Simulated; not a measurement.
Trial structure: Ga(Me)2Cl (intended: SMILES [CH3][Ga]([CH3])[Cl]), torsions set: C2-Ga1-C6-H7 = 180 deg, C6-Ga1-C2-H3 = 180 deg.

```xyz
10

Ga     0.4692    -0.2008     0.2747
C     -1.1008    -1.5066     0.1559
H     -0.8391    -2.4400     0.6617
H     -1.3783    -1.7317    -0.8740
H     -1.9656    -1.0820     0.6724
C      0.6378     1.7015    -0.4566
H      1.6227     2.1059    -0.2070
H     -0.1123     2.3428     0.0145
H      0.5071     1.7400    -1.5387
Cl     2.1594    -0.9289     1.2972
```
Charge 0, spin multiplicity 1.

The numbers are results of B3LYP (VWN5)/def2-TZVP, restricted, not measurements.

After 5 energy evaluations the energy has fallen by 2.88 kcal/mol and the intended bonds are there. The end point (Cs, close to C2v): saddle of order 2, 45i, 41i cm⁻¹. The set torsions now read -179, 178°. The lowest imaginary mode moves mainly H5, H4, H8, H9, H3. The symmetry of the start probably held the run here.
Pushed off the saddle, the structure relaxes by a further 0.14 kcal/mol and now the bonds are those of the previous point (now against before: another conformation, C–Ga–C–H torsions 15/20/100/105/137/142° against 57/58/61/178/179°). The end point (C1, close to C2): minimum. The set torsions now read -137, -142°.

Final geometry:
```xyz
10

Ga     0.4045    -0.1723     0.2491
C     -1.0579    -1.4869     0.0963
H     -1.1382    -2.0671     1.0156
H     -0.8321    -2.1796    -0.7181
H     -2.0122    -1.0045    -0.1169
C      0.5858     1.6872    -0.3829
H      1.5801     1.8427    -0.8024
H      0.4723     2.3665     0.4652
H     -0.1684     1.9358    -1.1298
Cl     2.1667    -0.9202     1.3224
```

Bonds are judged by distance (1.2 times the sum of covalent radii, 1.32 for bridging hydrogen, 1.5 where pieces are held stiffly; atoms across a flat four-ring of two O, N, S or halogen bridges, and doubly bridged s-block atoms, are not joined).
